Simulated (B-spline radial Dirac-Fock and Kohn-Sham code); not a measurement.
## Lℓ (L3-M1) energies across the elements Pa to Fm

Method: ΔSCF Dirac-Fock with Breit, self-energy and vacuum polarisation, finite nucleus, configuration average. Computed with a radial atomic solver. Free neutral atoms. The model has no electron correlation.

The screening constant σ is defined by E = 0.1389·Ry·(Z − σ)², the hydrogen-like form of Moseley's law.

| Z | element | computed (eV) | tabulated (eV) | √E | σ |
| --- | --- | --- | --- | --- | --- |
| 91 | Pa | 11358.3 | 11372.0 | 106.58 | 13.47 |
| 92 | U | 11609.5 | 11620.0 | 107.75 | 13.62 |
| 93 | Np | 11861.3 | 11871.0 | 108.91 | 13.77 |
| 94 | Pu | 12115.4 | 12124.0 | 110.07 | 13.93 |
| 95 | Am | 12369.7 | 12377.0 | 111.22 | 14.09 |
| 96 | Cm | ? | ? | ? | ? |
| 97 | Bk | 12880.6 | 12890.0 | 113.49 | 14.44 |
| 98 | Cf | 13137.2 | 13146.0 | 114.62 | 14.62 |
| 99 | Es | 13394.2 | 13403.0 | 115.73 | 14.81 |
| 100 | Fm | 13651.6 | 13660.0 | 116.84 | 15.00 |

Question: Estimate the missing row, Cm.

Answer: Computed 12624.3 eV, tabulated 12633.0 eV, √E = 112.36, σ = 14.26.

Tabulated energies: xraylib 4.2 line table, elements in their standard states.
